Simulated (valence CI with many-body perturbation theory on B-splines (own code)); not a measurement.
E1 transitions of Ac8+

Method: configuration interaction combined with many-body perturbation theory (CI+MBPT): three valence electrons over a frozen Dirac-Fock core [Xe] 4f14 5d10, a basis of 7 s, 7 p, 7 d, 7 f, 4 g, 2 h functions for each j, with the one-electron correlation potential Σ1, the two-electron term Σ2, the three-electron term Σ3, Breit, model QED; selected CI, second order for the rest, scaled by the run's own slope (own B-spline code, finite nucleus).

No measured spectrum was set against this ion. As an estimate, levels hold to about 250 cm⁻¹ or 0.2 % of their energy and the worst to 1 %, as in measured heavy ions of charge 2 to 7; those with d or f electrons hold less well. The list stops below the first excitations out of the core.

Lines 1 to 50 of 238 in falling wavelength, among levels below 53.138 eV, chosen from the strongest by gf and those to the six lowest levels. Wavelengths and rates use the calculated energies, so an error of 600 cm⁻¹ moves a line at 23450 Å by 14 % and its rate by three times that or more. Electric multipoles are in the length gauge, E1 and E2 with the static RPA response of the core. Weak lines are less certain than strong ones. Lines between different terms over intervals too small for the method are left out, as are lines whose strength nearly cancels. Where a level lies close to another of its J and parity, the split of strength between their lines is uncertain. The highest levels of a list are the least certain.

Levels are named by their leading jj configuration (3d3/2^4 stands for four electrons in 3d with j = 3/2), which in mixed levels can hold well under half, so a name can repeat and another be missing. Letters in brackets count levels of one name in rising energy.

```
λ vac (Å)                       Upper                       Lower   A (s⁻¹)  log gf  Branch %
    23450  (6s 6p1/2 6d3/2) J=3/2 [b]  (5f5/2 6s 6p3/2) J=3/2 [b]  1.42e+02   -4.33       0.0
    21740      (5f7/2 6s 6p3/2) J=3/2  (6s 6p1/2 6d3/2) J=3/2 [a]  9.76e+01   -4.56       0.0
    20720  (5f7/2 6s 6p3/2) J=7/2 [b]      (6s 6p1/2 6d3/2) J=5/2  1.35e+02   -4.16       0.0
    17930      (6s 6p1/2 6d5/2) J=5/2  (5f7/2 6s 6p3/2) J=7/2 [b]  1.12e+03   -3.49       0.0
    16060      (6s 6p1/2 6d3/2) J=1/2  (5f5/2 6s 6p3/2) J=3/2 [b]  2.22e+03   -3.77       0.0
    15380      (6s 6p1/2 6d5/2) J=3/2  (5f5/2 6s 6p3/2) J=3/2 [b]  2.11e+02   -4.52       0.0
    12200  (5f5/2 6s 6p3/2) J=5/2 [b]  (6s 6p1/2 6d3/2) J=3/2 [a]  1.31e+02   -4.76       0.0
    11530      (6s 6p1/2 6d5/2) J=5/2  (5f5/2 6s 6p3/2) J=7/2 [b]  3.52e+02   -4.38       0.0
    11510  (6s 6p1/2 6d3/2) J=3/2 [a]  (5f7/2 6s 6p3/2) J=5/2 [a]  1.53e+02   -4.91       0.0
    10760      (6s 6p1/2 6d5/2) J=5/2  (5f5/2 6s 6p3/2) J=5/2 [b]  2.66e+03   -3.56       0.0
    10620       (6p1/2^2 6p3/2) J=3/2             (6s^2 7s) J=1/2  6.52e+02   -4.36       0.0
    10380  (5f5/2 6s 6p3/2) J=3/2 [b]      (6s 6p1/2 6d3/2) J=5/2  7.39e+01   -5.32       0.0
     9628  (6s 6p1/2 6p3/2) J=3/2 [a]          (5f5/2 6s^2) J=5/2  6.44e+03   -3.45       0.0
     8889          (6s^2 7p1/2) J=1/2      (5f7/2 6s 6p3/2) J=3/2  6.21e+04   -2.83       0.0
     7817  (6s 6p1/2 6d3/2) J=3/2 [b]  (5f5/2 6s 6p3/2) J=5/2 [b]  4.35e+03   -3.80       0.0
     7757      (6s 6p1/2 6d5/2) J=5/2      (5f7/2 6s 6p3/2) J=3/2  6.35e+03   -3.46       0.0
     7246  (6s 6p1/2 6d3/2) J=3/2 [a]      (5f5/2 6s 6p3/2) J=1/2  5.41e+03   -3.77       0.0
     7212  (5f7/2 6s 6p3/2) J=5/2 [b]      (6s 6p1/2 6d3/2) J=5/2  5.62e+02   -4.58       0.0
     6885  (5f5/2 6s 6p3/2) J=5/2 [a]       (6p1/2^2 6p3/2) J=3/2  8.75e+02   -4.43       0.0
     6653      (6s 6p1/2 6d5/2) J=3/2  (5f5/2 6s 6p3/2) J=5/2 [b]  8.00e+03   -3.67       0.0
     6340      (6s 6p1/2 6d3/2) J=5/2  (5f7/2 6s 6p3/2) J=5/2 [a]  4.20e+03   -3.82       0.0
     6310  (6s 6p1/2 6d3/2) J=3/2 [a]  (5f5/2 6s 6p3/2) J=3/2 [a]  1.19e+03   -4.55       0.0
     6102  (6s 6p1/2 6d3/2) J=3/2 [b]      (5f7/2 6s 6p3/2) J=3/2  5.24e+03   -3.93       0.0
     5980  (5f5/2 6s 6p3/2) J=3/2 [b]  (6s 6p1/2 6d3/2) J=3/2 [a]  9.47e+02   -4.69       0.0
     5569  (5f5/2 6s 6p3/2) J=3/2 [a]       (6p1/2^2 6p3/2) J=3/2  5.92e+01   -5.96       0.0
     5449      (6s 6p1/2 6d3/2) J=1/2      (5f7/2 6s 6p3/2) J=3/2  8.26e+04   -3.13       0.0
     5369      (6s 6p1/2 6d5/2) J=3/2      (5f7/2 6s 6p3/2) J=3/2  4.16e+04   -3.14       0.0
     5329      (6s 6p1/2 6p3/2) J=5/2          (5f7/2 6s^2) J=7/2  3.18e+05   -2.09       0.1
     5186  (6s 6p1/2 6d3/2) J=3/2 [a]  (5f5/2 6s 6p3/2) J=5/2 [a]  1.94e+04   -3.50       0.0
     5129      (6s 6p1/2 6d3/2) J=5/2  (5f7/2 6s 6p3/2) J=7/2 [a]  9.88e+03   -3.63       0.0
     4999      (5f5/2 6s 6p3/2) J=1/2       (6p1/2^2 6p3/2) J=3/2  2.20e+02   -5.78       0.0
     4773  (5f7/2 6s 6p3/2) J=5/2 [b]  (6s 6p1/2 6d3/2) J=3/2 [a]  2.01e+03   -4.39       0.0
     4360      (6s 6p1/2 6d3/2) J=5/2  (5f5/2 6s 6p3/2) J=3/2 [a]  1.28e+04   -3.66       0.0
     4311      (6s 6p1/2 6p3/2) J=5/2          (5f5/2 6s^2) J=5/2  4.56e+04   -3.12       0.0
     3981  (5f7/2 6s 6p3/2) J=5/2 [a]       (6p1/2^2 6p3/2) J=3/2  2.24e+04   -3.50       0.0
     3820      (6s 6p1/2 6d5/2) J=5/2  (5f7/2 6s 6p3/2) J=5/2 [a]  2.07e+05   -2.57       0.0
     3793      (6s 6p1/2 6d3/2) J=5/2  (5f5/2 6s 6p3/2) J=5/2 [a]  2.80e+03   -4.44       0.0
     3472      (6s 6p1/2 6d3/2) J=5/2  (5f5/2 6s 6p3/2) J=7/2 [a]  4.27e+04   -3.33       0.0
     3373          (6s^2 7p1/2) J=1/2      (5f5/2 6s 6p3/2) J=1/2  4.58e+01   -6.81       0.0
     3370  (6s 6p1/2 6d3/2) J=3/2 [b]  (5f7/2 6s 6p3/2) J=5/2 [a]  8.30e+04   -3.25       0.0
     3344      (6s 6p1/2 6d5/2) J=5/2  (5f7/2 6s 6p3/2) J=7/2 [a]  8.24e+04   -3.08       0.0
     3155          (6s^2 7p1/2) J=1/2  (5f5/2 6s 6p3/2) J=3/2 [a]  1.52e+04   -4.34       0.0
     3133      (6s 6p1/2 6d5/2) J=3/2  (5f7/2 6s 6p3/2) J=5/2 [a]  2.06e+04   -3.92       0.0
     3000      (6s 6p1/2 6d5/2) J=5/2  (5f5/2 6s 6p3/2) J=3/2 [a]  3.59e+03   -4.54       0.0
     2875  (6s 6p1/2 6d3/2) J=3/2 [b]      (5f5/2 6s 6p3/2) J=1/2  1.72e+03   -5.07       0.0
     2721      (6s 6p1/2 6d3/2) J=1/2      (5f5/2 6s 6p3/2) J=1/2  5.84e+03   -4.89       0.0
     2720      (6s 6p1/2 6d5/2) J=5/2  (5f5/2 6s 6p3/2) J=5/2 [a]  3.53e+05   -2.63       0.0
     2715  (6s 6p1/2 6d3/2) J=3/2 [b]  (5f5/2 6s 6p3/2) J=3/2 [a]  3.70e+04   -3.79       0.0
     2701      (6s 6p1/2 6d5/2) J=3/2      (5f5/2 6s 6p3/2) J=1/2  8.26e+02   -5.44       0.0
     2678       (6p1/2^2 6p3/2) J=3/2  (5f7/2 6s 6p1/2) J=5/2 [b]  1.00e+07   -1.37       0.1
```

Question: How does gf follow from A for the line at 12200 Å?

Answer: gf = 1.4992 × (2J+1)_upper × A / σ², with σ = 8194 cm⁻¹ and 2J+1 = 6: gf = 1.75e-05.

Timing: the run behind this took 91 s of wall time on one thread of Intel Xeon at 2.3 GHz. The host was shared with other jobs.
